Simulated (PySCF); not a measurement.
CH₅NSZn, SMILES [Zn]([NH2])[S]C.

Coordinates come from a ωB97X-D3(BJ)/def2-SVP optimisation. The structure was generated by enumeration; whether it is a known compound was not checked. One conformer was computed; it need not be the lowest.

Two levels are set side by side: TDA-PBE/def2-SVPD (PySCF) and TDA-M06-2X/def2-SVPD (PySCF). Vertical, same geometry. The lowest singlet is HOMO→LUMO 99 % with PBE and HOMO→LUMO 84 % with the other functional; states are paired by order. Differences are taken from unrounded values.

| quantity | TDA-M06-2X |
|---|---|
| lowest singlet excitation (eV) | 4.84 |
| lowest triplet excitation (TDA) (eV) | 4.64 |
| first bright state (f over 0.05) (eV) | 5.19 |
| its oscillator strength | 0.06 |

Question: What does TDA-PBE give, and how far is it from TDA-M06-2X? (The exact figures need the calculation; the answer reports its results.)

Answer: 
| quantity | TDA-PBE | TDA-PBE minus TDA-M06-2X |
|---|---|---|
| lowest singlet excitation (eV) | 4.20 | -0.64 |
| lowest triplet excitation (TDA) (eV) | 3.91 | -0.73 |
| first bright state (f over 0.05) (eV) | 6.03 | 0.85 |
| its oscillator strength | 0.25 | 0.19 |

A lower first singlet is the usual sign of a functional without exact exchange. Differences between two approximate levels are no errors against the true value.

Rough cost on one machine, each run with all the roots and properties that it gave: TDA-M06-2X against TDA-PBE about 8 times.
